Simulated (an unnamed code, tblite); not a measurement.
## Ligand exchange: C3H9Al + C3H4O → C3H9AlO + C3H4

Species: C3H9Al `C[CH2][AlH][CH3]`, singlet; C3H4O (propargyl alcohol) `C#CCO`, singlet; C3H9AlO `C[CH2][Al]([CH3])[OH]`, singlet; C3H4 (propyne) `C#CC`, singlet. The partners trade H for OH: Al–H and C–OH bonds give way to Al–OH and C–H.

Shapes, held fixed at every level: PBE0-D4/def2-TZVP. Flexible molecules stand in one conformer, not always the lowest. Programs: unnamed code, tblite 0.8.0. The zero-point and thermal change to 298 K, harmonic and unscaled (PBE0-D4/def2-TZVP), is +6.2 kJ/mol.

```csv
level,kind,ΔH(298 K) (kJ/mol),less CCSD(T)/CBS estimate
GFN1-xTB,semi-empirical,-222.8,+18.9
HF/def2-SVP,Hartree–Fock,-221.6,+20.1
PBE-D4/def2-TZVPP,GGA,-228.5,+13.2
r2SCAN-D4/def2-TZVPP,meta-GGA,-240.9,+0.8
wB97X-V/def2-TZVPP,range-separated hybrid,-231.9,+9.8
MP2/def2-TZVPP,perturbation theory,-248.0,-6.3
CCSD(T)/def2-TZVPP,coupled cluster or CI,-238.0,+3.7
CCSD(T)/CBS estimate,coupled cluster or CI,-241.7,0.0
```

The highest level, CCSD(T)/CBS estimate, gives ΔH(298 K) = -241.7 kJ/mol; the levels span -248.0 to -221.6. The column of differences is taken from that level and isn't an error. No measured value is set beside it here. The CBS estimate extrapolates MP2 from def2-TZVPP and def2-QZVPP and adds CCSD(T) − MP2 in the triple-zeta set, cores frozen.

The unnamed code was a development build.
